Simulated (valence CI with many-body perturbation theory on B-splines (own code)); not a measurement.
## No⁶⁸⁺: electric-dipole lines

Level of theory: configuration interaction combined with many-body perturbation theory (CI+MBPT): six valence electrons over a frozen Dirac-Fock core [Ar] 3d10, radial functions for each j: 9 s, 9 p, 8 d, 6 f, 3 g, 1 h, with the one-electron correlation potential Σ1 (screened to all orders), the two-electron term Σ2, the three-electron term Σ3, Breit, model QED; selected single and double excitations, second order for the rest, scaled by the run's own slope (own B-spline code, finite nucleus).

No measured spectrum was set against this ion. As an estimate, large intervals hold to a few tenths of a per cent, small ones and those within an open d or f shell to about a per cent. Among the levels kept, up to 680 cm⁻¹ of a level comes from second order outside the variational space, and about a tenth of that is noise between levels of different J, which matters for small intervals.

Lines 151 to 179 of 179 in falling wavelength, among levels below 836.55 eV, chosen from the strongest by gf and those to the six lowest levels. Wavelengths and rates use the calculated energies. Electric multipoles are in the length gauge with retardation, E1 and E2 with the static RPA response of the core. Weak lines are less certain than strong ones. Lines between different terms over intervals too small for the method are left out, as are lines whose strength nearly cancels. The highest levels of a list are the least certain.

Levels are named by their leading jj configuration (3d3/2^4 stands for four electrons in 3d with j = 3/2), which in mixed levels can hold well under half, so a name can repeat and another be missing. Letters in brackets count levels of one name in rising energy.

```
λ vac (nm)                               Upper                           Lower   A (s⁻¹)  log gf  Branch %
     3.071      (4s^2 4p1/2^2 4p3/2 4f5/2) J=3  (4s^2 4p1/2^2 4p3/2 4d3/2) J=2  1.37e+12    0.13      93.9
     3.059      (4s^2 4p1/2^2 4p3/2 4f5/2) J=1  (4s^2 4p1/2^2 4p3/2 4d3/2) J=1  4.59e+11   -0.71      43.2
     3.048      (4s^2 4p1/2^2 4p3/2 4f5/2) J=1  (4s^2 4p1/2^2 4p3/2 4d3/2) J=0  5.26e+11   -0.66      49.4
     3.030      (4s^2 4p1/2^2 4p3/2 4f5/2) J=2  (4s^2 4p1/2^2 4p3/2 4d3/2) J=2  1.77e+11   -0.92      14.3
     3.019      (4s^2 4p1/2^2 4p3/2 4f5/2) J=4  (4s^2 4p1/2^2 4p3/2 4d3/2) J=3  2.17e+12    0.43      99.7
     3.012      (4s^2 4p1/2^2 4p3/2 4f5/2) J=1  (4s^2 4p1/2^2 4p3/2 4d3/2) J=2  5.92e+10   -1.62       5.6
     2.851      (4s^2 4p1/2^2 4p3/2 4f7/2) J=3  (4s^2 4p1/2^2 4p3/2 4d3/2) J=3  4.58e+09   -2.41       0.8
     2.841      (4s^2 4p1/2^2 4p3/2 4f7/2) J=4  (4s^2 4p1/2^2 4p3/2 4d3/2) J=3  2.45e+11   -0.57      40.6
     2.808      (4s^2 4p1/2^2 4p3/2 4f7/2) J=3  (4s^2 4p1/2^2 4p3/2 4d3/2) J=2  8.03e+09   -2.18       1.4
     2.775      (4s^2 4p1/2^2 4p3/2 4f7/2) J=2  (4s^2 4p1/2^2 4p3/2 4d3/2) J=3  5.52e+09   -2.50       0.9
     2.772      (4s^2 4p1/2^2 4p3/2 4f7/2) J=2  (4s^2 4p1/2^2 4p3/2 4d3/2) J=1  6.28e+09   -2.44       1.1
     2.734      (4s^2 4p1/2^2 4p3/2 4f7/2) J=2  (4s^2 4p1/2^2 4p3/2 4d3/2) J=2  1.77e+09   -3.00       0.3
     2.499          (4s^2 4p1/2^2 4d5/2^2) J=4  (4s^2 4p1/2^2 4p3/2 4d3/2) J=3  5.55e+09   -2.33       0.2
     2.483          (4s^2 4p1/2^2 4d5/2^2) J=2  (4s^2 4p1/2^2 4p3/2 4d3/2) J=3  1.29e+09   -3.23       0.0
     2.481          (4s^2 4p1/2^2 4d5/2^2) J=2  (4s^2 4p1/2^2 4p3/2 4d3/2) J=1  7.10e+07   -4.48       0.0
     2.450          (4s^2 4p1/2^2 4d5/2^2) J=2  (4s^2 4p1/2^2 4p3/2 4d3/2) J=2  9.20e+08   -3.38       0.0
     2.418          (4s^2 4p1/2^2 4d5/2^2) J=0  (4s^2 4p1/2^2 4p3/2 4d3/2) J=1  6.82e+08   -4.22       0.0
     1.700            (4s 4p1/2^2 4p3/2^3) J=2      (4s^2 4p1/2^2 4p3/2^2) J=2  5.05e+12    0.04      98.6
     1.687            (4s 4p1/2^2 4p3/2^3) J=1      (4s^2 4p1/2^2 4p3/2^2) J=0  2.94e+12   -0.42      30.5
     1.655            (4s 4p1/2^2 4p3/2^3) J=1      (4s^2 4p1/2^2 4p3/2^2) J=2  6.57e+12   -0.09      68.2
     1.591  (4s^2 4p1/2 4p3/2^2 4d3/2) J=1 [a]      (4s^2 4p1/2^2 4p3/2^2) J=0  2.71e+11   -1.51      30.1
     1.563  (4s^2 4p1/2 4p3/2^2 4d3/2) J=2 [a]      (4s^2 4p1/2^2 4p3/2^2) J=2  7.19e+09   -2.88      28.6
     1.563  (4s^2 4p1/2 4p3/2^2 4d3/2) J=1 [a]      (4s^2 4p1/2^2 4p3/2^2) J=2  5.75e+11   -1.20      64.0
     1.551  (4s^2 4p1/2 4p3/2^2 4d3/2) J=3 [a]      (4s^2 4p1/2^2 4p3/2^2) J=2  2.10e+11   -1.27      92.3
     1.523  (4s^2 4p1/2 4p3/2^2 4d3/2) J=2 [b]      (4s^2 4p1/2^2 4p3/2^2) J=2  8.23e+11   -0.84      97.7
     1.515  (4s^2 4p1/2 4p3/2^2 4d3/2) J=1 [b]      (4s^2 4p1/2^2 4p3/2^2) J=0  1.84e+11   -1.72       0.8
     1.500  (4s^2 4p1/2 4p3/2^2 4d3/2) J=3 [b]      (4s^2 4p1/2^2 4p3/2^2) J=2  1.62e+13    0.58     100.0
     1.494  (4s^2 4p1/2 4p3/2^2 4d3/2) J=2 [c]      (4s^2 4p1/2^2 4p3/2^2) J=2  1.98e+13    0.52     100.0
     1.489  (4s^2 4p1/2 4p3/2^2 4d3/2) J=1 [b]      (4s^2 4p1/2^2 4p3/2^2) J=2  2.37e+13    0.37      99.1
```

Question: How does gf follow from A for the line at 1.551 nm?

Answer: gf = 1.4992 × (2J+1)_upper × A / σ², with σ = 6445704 cm⁻¹ and 2J+1 = 7: gf = 0.0531.

Run time: the run behind this took 12 min (wall time) on one thread of Intel Xeon at 2.3 GHz. The host was shared with other jobs, which can slow a run.
